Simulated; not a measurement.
Program: an electronic-structure code. Geometries: PBE0-D4/def2-TZVP. ΔE: electronic, gas phase. CCSD(T)/CBS adds triple-zeta CCSD(T) − MP2 to the extrapolated MP2 energy (def2 sets, frozen cores). This one scheme is used for every species. DFT in def2-TZVPP. For Ga outer-core shells are correlated without core-valence functions, which leaves a few kJ/mol of doubt a bond. Scalar relativity is left out up to krypton. Each species was taken in one conformer, which may not be the lowest.

Reaction (formal exchange of groups at a Zn–C bond): `B[CH2][Zn][GaH2]` + SiH₄ → `[SiH3][Zn][GaH2]` + `BC`

```
             level  ΔE (kJ/mol)
        r2SCANh-D4         11.7
      MP2/def2-SVP         25.3
   CCSD/def2-TZVPP         17.7
SCS-MP2/def2-QZVPP         23.8
```

What does CCSD(T)/CBS give? (Estimate.)

Computed: +17.0 kJ/mol. The listed levels differ from it by -5.3, 8.3, 0.7, 6.8 kJ/mol.

Largest T1 diagnostic among the species: 0.014.

In def2-TZVPP, CCSD(T) changes the Hartree–Fock value by +21.5 kJ/mol (the triples alone add +4.4 kJ/mol) and MP2 changes it by +30.1 kJ/mol. Leaving LDA and LC-ωPBE aside and taking each functional with its dispersion term where it has one, the values, not all of them listed here, spread over 10.0 kJ/mol, from B97M-V to B2PLYP. LDA lies +8.4 kJ/mol from PBE without D4.

CCSD(T)/CBS has its own doubt, a few kJ/mol and more with outer-core shells, so smaller differences from it don't rank the levels.

Wall-clock times of runs on species here (5 to 10 atoms): CCSD(T)/def2-SVP single point (2 runs), 0.15 to 0.81 s each on 2 threads; PBE0-D4/def2-TZVP vibrational analysis (4 runs), 9 s to 2.3 min each on 2 to 4 threads. They ran on Arm Neoverse V1 or Arm Neoverse V2 (where recorded). Some hosts were shared, and the program was a development build.
